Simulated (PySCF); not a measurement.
PySCF input for SiBrF2, SMILES F[Si](F)Br, multiplicity 2, PBE/def2-TZVPD. Geometry: PBE0-D3(BJ)/def2-SVP.

```python
import numpy as np
from pyscf import gto, scf, dft, lo
from pyscf.data import radii
from pyscf.prop.polarizability import uks as pol

mol = gto.M(
    atom='''
    Si   -0.94374987   -0.42698082    0.00000000
    Br    1.21835650    0.04137586    0.00000000
    F    -1.63499886    0.25164314    1.29013743
    F    -1.63499885    0.25164314   -1.29013744
    ''',
    basis='def2-TZVPD',
    charge=0,
    spin=1,
    max_memory=1600,
    verbose=4,
)
mf = dft.UKS(mol, xc='pbe').density_fit(auxbasis='def2-universal-jkfit')
mf.grids.level = 3
mf.conv_tol = 1e-10
mf.max_cycle = 100
mf.kernel()
fine, coarse = mf.grids, dft.Grids(mol).set(level=1).build(with_non0tab=True)
for _ in range(3):  # follow internal instabilities
    mf.grids = coarse
    mo, _, stable, _ = mf.stability(return_status=True, nroots=4)
    mf.grids = fine
    if stable:
        break
    mf.kernel(mf.make_rdm1(mo, mf.mo_occ))
mf.analyze()

# [left out here: the lines that compute and print the populations, bond orders, multipoles, ESP charges and polarizability]
```

Program output:

```
[...]
spin_pop of  1 Br 4f-3      0.00008
spin_pop of  1 Br 4f-2      0.00002
spin_pop of  1 Br 4f-1      0.00001
spin_pop of  1 Br 4f+0      0.00003
spin_pop of  1 Br 4f+1      0.00004
spin_pop of  1 Br 4f+2      0.00001
spin_pop of  1 Br 4f+3      0.00009
spin_pop of  2 F 1s       -0.00000
spin_pop of  2 F 2s        0.00241
spin_pop of  2 F 3s        0.00012
spin_pop of  2 F 4s        0.00038
spin_pop of  2 F 5s        0.00060
spin_pop of  2 F 6s        0.00035
spin_pop of  2 F 2px      -0.00115
spin_pop of  2 F 2py       0.04290
spin_pop of  2 F 2pz       0.00841
spin_pop of  2 F 3px      -0.00000
spin_pop of  2 F 3py       0.00188
spin_pop of  2 F 3pz       0.00004
spin_pop of  2 F 4px       0.00003
spin_pop of  2 F 4py      -0.00002
spin_pop of  2 F 4pz       0.00019
spin_pop of  2 F 5px      -0.00001
spin_pop of  2 F 5py       0.00013
spin_pop of  2 F 5pz       0.00004
spin_pop of  2 F 3dxy      0.00006
spin_pop of  2 F 3dyz      0.00014
spin_pop of  2 F 3dz^2     0.00001
spin_pop of  2 F 3dxz      0.00000
spin_pop of  2 F 3dx2-y2   -0.00000
spin_pop of  2 F 4dxy      0.00009
spin_pop of  2 F 4dyz      0.00019
spin_pop of  2 F 4dz^2     0.00000
spin_pop of  2 F 4dxz     -0.00001
spin_pop of  2 F 4dx2-y2    0.00000
spin_pop of  2 F 5dxy      0.00005
spin_pop of  2 F 5dyz      0.00006
spin_pop of  2 F 5dz^2     0.00001
spin_pop of  2 F 5dxz      0.00004
spin_pop of  2 F 5dx2-y2    0.00005
spin_pop of  2 F 4f-3      0.00000
spin_pop of  2 F 4f-2      0.00001
spin_pop of  2 F 4f-1      0.00001
spin_pop of  2 F 4f+0      0.00000
spin_pop of  2 F 4f+1      0.00000
spin_pop of  2 F 4f+2      0.00000
spin_pop of  2 F 4f+3      0.00000
spin_pop of  3 F 1s       -0.00000
spin_pop of  3 F 2s        0.00241
spin_pop of  3 F 3s        0.00012
spin_pop of  3 F 4s        0.00038
spin_pop of  3 F 5s        0.00060
spin_pop of  3 F 6s        0.00035
spin_pop of  3 F 2px      -0.00115
spin_pop of  3 F 2py       0.04290
spin_pop of  3 F 2pz       0.00841
spin_pop of  3 F 3px      -0.00000
spin_pop of  3 F 3py       0.00188
spin_pop of  3 F 3pz       0.00004
spin_pop of  3 F 4px       0.00003
spin_pop of  3 F 4py      -0.00002
spin_pop of  3 F 4pz       0.00019
spin_pop of  3 F 5px      -0.00001
spin_pop of  3 F 5py       0.00013
spin_pop of  3 F 5pz       0.00004
spin_pop of  3 F 3dxy      0.00006
spin_pop of  3 F 3dyz      0.00014
spin_pop of  3 F 3dz^2     0.00001
spin_pop of  3 F 3dxz      0.00000
spin_pop of  3 F 3dx2-y2   -0.00000
spin_pop of  3 F 4dxy      0.00009
spin_pop of  3 F 4dyz      0.00019
spin_pop of  3 F 4dz^2     0.00000
spin_pop of  3 F 4dxz     -0.00001
spin_pop of  3 F 4dx2-y2    0.00000
spin_pop of  3 F 5dxy      0.00005
spin_pop of  3 F 5dyz      0.00006
spin_pop of  3 F 5dz^2     0.00001
spin_pop of  3 F 5dxz      0.00004
spin_pop of  3 F 5dx2-y2    0.00005
spin_pop of  3 F 4f-3      0.00000
spin_pop of  3 F 4f-2      0.00001
spin_pop of  3 F 4f-1      0.00001
spin_pop of  3 F 4f+0      0.00000
spin_pop of  3 F 4f+1      0.00000
spin_pop of  3 F 4f+2      0.00000
spin_pop of  3 F 4f+3      0.00000
 [note: PySCF takes these on meta-Lowdin orbitals]
 ** Mulliken Spin Density (per atom)  **
spin density of  0 Si =      0.74711
spin density of  1 Br =      0.13882
spin density of  2 F =      0.05703
spin density of  3 F =      0.05703
 ** Mulliken pop alpha/beta on meta-lowdin orthogonal AOs **
 ** Mulliken pop       alpha | beta **
pop of  0 Si 1s        0.99999 | 0.99999
pop of  0 Si 2s        0.99979 | 0.99978
pop of  0 Si 3s        0.74965 | 0.38867
pop of  0 Si 4s        0.00845 | 0.00376
pop of  0 Si 5s        0.00054 | 0.00058
pop of  0 Si 6s        0.00019 | 0.00018
pop of  0 Si 2px       0.99990 | 0.99991
pop of  0 Si 2py       0.99991 | 0.99990
pop of  0 Si 2pz       0.99990 | 0.99991
pop of  0 Si 3px       0.26898 | 0.24953
pop of  0 Si 3py       0.51395 | 0.16896
pop of  0 Si 3pz       0.21145 | 0.20635
pop of  0 Si 4px       0.00666 | 0.00665
pop of  0 Si 4py       0.00311 | 0.00242
pop of  0 Si 4pz       0.00499 | 0.00488
pop of  0 Si 5px       0.00062 | 0.00064
pop of  0 Si 5py       0.00030 | 0.00028
pop of  0 Si 5pz       0.00181 | 0.00182
pop of  0 Si 6px       0.00004 | 0.00004
pop of  0 Si 6py       0.00006 | 0.00003
pop of  0 Si 6pz       0.00012 | 0.00012
pop of  0 Si 3dxy      0.00615 | 0.00578
pop of  0 Si 3dyz      0.00547 | 0.00526
pop of  0 Si 3dz^2     0.01068 | 0.00708
pop of  0 Si 3dxz      0.00702 | 0.00693
pop of  0 Si 3dx2-y2    0.01319 | 0.00595
pop of  0 Si 4dxy      0.00062 | 0.00063
pop of  0 Si 4dyz      0.00089 | 0.00092
pop of  0 Si 4dz^2     0.00159 | 0.00159
pop of  0 Si 4dxz      0.00160 | 0.00157
pop of  0 Si 4dx2-y2    0.00076 | 0.00091
pop of  0 Si 5dxy      0.00021 | 0.00018
pop of  0 Si 5dyz      0.00055 | 0.00055
pop of  0 Si 5dz^2     0.00057 | 0.00051
pop of  0 Si 5dxz      0.00055 | 0.00054
pop of  0 Si 5dx2-y2    0.00033 | 0.00016
pop of  0 Si 4f-3      0.00038 | 0.00046
pop of  0 Si 4f-2      0.00010 | 0.00011
pop of  0 Si 4f-1      0.00022 | 0.00023
pop of  0 Si 4f+0      0.00090 | 0.00097
pop of  0 Si 4f+1      0.00048 | 0.00047
pop of  0 Si 4f+2      0.00067 | 0.00086
pop of  0 Si 4f+3      0.00042 | 0.00055
pop of  1 Br 1s        0.99999 | 0.99999
pop of  1 Br 2s        0.99961 | 0.99961
pop of  1 Br 3s        0.99924 | 0.99928
pop of  1 Br 4s        0.95663 | 0.95637
pop of  1 Br 5s        0.00191 | 0.00122
pop of  1 Br 6s        0.00154 | 0.00090
pop of  1 Br 7s        0.00074 | 0.00035
pop of  1 Br 2px       0.99999 | 0.99999
pop of  1 Br 2py       0.99999 | 0.99999
pop of  1 Br 2pz       0.99999 | 0.99999
pop of  1 Br 3px       0.99983 | 0.99981
pop of  1 Br 3py       0.99987 | 0.99986
pop of  1 Br 3pz       0.99987 | 0.99987
pop of  1 Br 4px       0.77203 | 0.69851
pop of  1 Br 4py       0.96114 | 0.89655
pop of  1 Br 4pz       0.95231 | 0.95478
pop of  1 Br 5px       0.00192 | 0.00182
pop of  1 Br 5py       0.00143 | 0.00043
pop of  1 Br 5pz       0.00047 | 0.00044
pop of  1 Br 6px       0.00059 | 0.00031
pop of  1 Br 6py       0.00019 | 0.00018
pop of  1 Br 6pz       0.00016 | 0.00016
pop of  1 Br 7px       0.00030 | 0.00027
pop of  1 Br 7py       0.00010 | 0.00007
pop of  1 Br 7pz       0.00005 | 0.00005
pop of  1 Br 3dxy      0.99993 | 0.99994
pop of  1 Br 3dyz      0.99994 | 0.99995
pop of  1 Br 3dz^2     0.99994 | 0.99994
pop of  1 Br 3dxz      0.99993 | 0.99994
pop of  1 Br 3dx2-y2    0.99993 | 0.99993
pop of  1 Br 4dxy      0.00177 | 0.00236
pop of  1 Br 4dyz      0.00019 | 0.00019
pop of  1 Br 4dz^2     0.00142 | 0.00152
pop of  1 Br 4dxz      0.00168 | 0.00172
pop of  1 Br 4dx2-y2    0.00341 | 0.00347
pop of  1 Br 5dxy      0.00027 | 0.00014
pop of  1 Br 5dyz      0.00005 | 0.00005
pop of  1 Br 5dz^2     0.00010 | 0.00008
pop of  1 Br 5dxz      0.00027 | 0.00027
pop of  1 Br 5dx2-y2    0.00019 | 0.00020
pop of  1 Br 6dxy      0.00013 | 0.00013
pop of  1 Br 6dyz      0.00002 | 0.00002
pop of  1 Br 6dz^2     0.00011 | 0.00003
pop of  1 Br 6dxz      0.00017 | 0.00017
pop of  1 Br 6dx2-y2    0.00009 | 0.00008
pop of  1 Br 7dxy      0.00012 | 0.00012
pop of  1 Br 7dyz      0.00001 | 0.00001
pop of  1 Br 7dz^2     0.00003 | 0.00001
pop of  1 Br 7dxz      0.00014 | 0.00015
pop of  1 Br 7dx2-y2    0.00002 | 0.00003
pop of  1 Br 4f-3      0.00037 | 0.00029
pop of  1 Br 4f-2      0.00006 | 0.00003
pop of  1 Br 4f-1      0.00004 | 0.00002
pop of  1 Br 4f+0      0.00013 | 0.00010
pop of  1 Br 4f+1      0.00031 | 0.00027
pop of  1 Br 4f+2      0.00015 | 0.00014
pop of  1 Br 4f+3      0.00043 | 0.00034
pop of  2 F 1s        0.99998 | 0.99998
pop of  2 F 2s        0.92690 | 0.92449
pop of  2 F 3s        0.00141 | 0.00129
pop of  2 F 4s        0.00081 | 0.00044
pop of  2 F 5s        0.00089 | 0.00029
pop of  2 F 6s        0.00048 | 0.00013
pop of  2 F 2px       0.93999 | 0.94114
pop of  2 F 2py       0.95639 | 0.91349
pop of  2 F 2pz       0.91491 | 0.90649
pop of  2 F 3px       0.00135 | 0.00136
pop of  2 F 3py       0.00245 | 0.00057
pop of  2 F 3pz       0.00057 | 0.00053
pop of  2 F 4px       0.00043 | 0.00039
pop of  2 F 4py       0.00040 | 0.00042
pop of  2 F 4pz       0.00071 | 0.00052
pop of  2 F 5px       0.00042 | 0.00043
pop of  2 F 5py       0.00058 | 0.00045
pop of  2 F 5pz       0.00035 | 0.00031
pop of  2 F 3dxy      0.00060 | 0.00054
pop of  2 F 3dyz      0.00145 | 0.00131
pop of  2 F 3dz^2     0.00140 | 0.00138
pop of  2 F 3dxz      0.00136 | 0.00136
pop of  2 F 3dx2-y2    0.00048 | 0.00048
pop of  2 F 4dxy      0.00030 | 0.00022
pop of  2 F 4dyz      0.00064 | 0.00046
pop of  2 F 4dz^2     0.00052 | 0.00052
pop of  2 F 4dxz      0.00046 | 0.00047
pop of  2 F 4dx2-y2    0.00025 | 0.00025
pop of  2 F 5dxy      0.00013 | 0.00008
pop of  2 F 5dyz      0.00021 | 0.00014
pop of  2 F 5dz^2     0.00018 | 0.00017
pop of  2 F 5dxz      0.00016 | 0.00012
pop of  2 F 5dx2-y2    0.00017 | 0.00012
pop of  2 F 4f-3      0.00001 | 0.00000
pop of  2 F 4f-2      0.00004 | 0.00003
pop of  2 F 4f-1      0.00004 | 0.00003
pop of  2 F 4f+0      0.00003 | 0.00002
pop of  2 F 4f+1      0.00004 | 0.00004
pop of  2 F 4f+2      0.00002 | 0.00002
pop of  2 F 4f+3      0.00001 | 0.00000
pop of  3 F 1s        0.99998 | 0.99998
pop of  3 F 2s        0.92690 | 0.92449
pop of  3 F 3s        0.00141 | 0.00129
pop of  3 F 4s        0.00081 | 0.00044
pop of  3 F 5s        0.00089 | 0.00029
pop of  3 F 6s        0.00048 | 0.00013
pop of  3 F 2px       0.93999 | 0.94114
pop of  3 F 2py       0.95639 | 0.91349
pop of  3 F 2pz       0.91491 | 0.90649
pop of  3 F 3px       0.00135 | 0.00136
pop of  3 F 3py       0.00245 | 0.00057
pop of  3 F 3pz       0.00057 | 0.00053
pop of  3 F 4px       0.00043 | 0.00039
pop of  3 F 4py       0.00040 | 0.00042
pop of  3 F 4pz       0.00071 | 0.00052
pop of  3 F 5px       0.00042 | 0.00043
pop of  3 F 5py       0.00058 | 0.00045
pop of  3 F 5pz       0.00035 | 0.00031
pop of  3 F 3dxy      0.00060 | 0.00054
pop of  3 F 3dyz      0.00145 | 0.00131
pop of  3 F 3dz^2     0.00140 | 0.00138
pop of  3 F 3dxz      0.00136 | 0.00136
pop of  3 F 3dx2-y2    0.00048 | 0.00048
pop of  3 F 4dxy      0.00030 | 0.00022
pop of  3 F 4dyz      0.00064 | 0.00046
pop of  3 F 4dz^2     0.00052 | 0.00052
pop of  3 F 4dxz      0.00046 | 0.00047
pop of  3 F 4dx2-y2    0.00025 | 0.00025
pop of  3 F 5dxy      0.00013 | 0.00008
pop of  3 F 5dyz      0.00021 | 0.00014
pop of  3 F 5dz^2     0.00018 | 0.00017
pop of  3 F 5dxz      0.00016 | 0.00012
pop of  3 F 5dx2-y2    0.00017 | 0.00012
pop of  3 F 4f-3      0.00001 | 0.00000
pop of  3 F 4f-2      0.00004 | 0.00003
pop of  3 F 4f-1      0.00004 | 0.00003
pop of  3 F 4f+0      0.00003 | 0.00002
pop of  3 F 4f+1      0.00004 | 0.00004
pop of  3 F 4f+2      0.00002 | 0.00002
pop of  3 F 4f+3      0.00001 | 0.00000
In total            34.00000 | 33.00000
 [note: PySCF takes these on meta-Lowdin orbitals]
 ** Mulliken atomic charges   ( Nelec_alpha | Nelec_beta ) **
charge of  0Si =      1.09964  (     6.82374      6.07662 )
charge of  1Br =     -0.18365  (    17.66124     17.52242 )
charge of  2F =     -0.45800  (     4.75751      4.70048 )
charge of  3F =     -0.45800  (     4.75751      4.70048 )
Dipole moment(X, Y, Z, Debye):  0.49766, -0.90536, -0.00000
Mulliken charges [ 0.5187 -0.1285 -0.1951 -0.1951] spin [0.7722 0.1443 0.0417 0.0417]
lowdin charges [ 0.0801  0.3332 -0.2066 -0.2066] spin [0.5825 0.1869 0.1153 0.1153]
meta_lowdin charges [ 1.0996 -0.1837 -0.458  -0.458 ] spin [0.7471 0.1388 0.057  0.057 ]
bond order Si1-Br2: Mayer 1.187, Wiberg (Lowdin) 2.065
bond order Si1-F3: Mayer 1.115, Wiberg (Lowdin) 1.945
bond order Br2-F3: Mayer 0.027, Wiberg (Lowdin) 0.277
bond order Si1-F4: Mayer 1.115, Wiberg (Lowdin) 1.945
bond order Br2-F4: Mayer 0.027, Wiberg (Lowdin) 0.277
bond order F3-F4: Mayer 0.014, Wiberg (Lowdin) 0.259
dipole / D [ 0.4977 -0.9054 -0.    ] traceless quadrupole (Buckingham) / D A [[ 0.4235  2.8078  0.    ]
 [ 2.8078  2.1164 -0.    ]
 [ 0.     -0.     -2.5399]]
ESP charges [ 0.3095 -0.0346 -0.1375 -0.1375]
Isotropic polarizability 51.4812095534
Polarizability anisotropy 21.2701543707
 [note: PySCF takes this from the diagonal elements only; the tensor here also has an xy element of 5.19 bohr^3, so the full anisotropy is larger]
```

The calculation finished and met its thresholds.
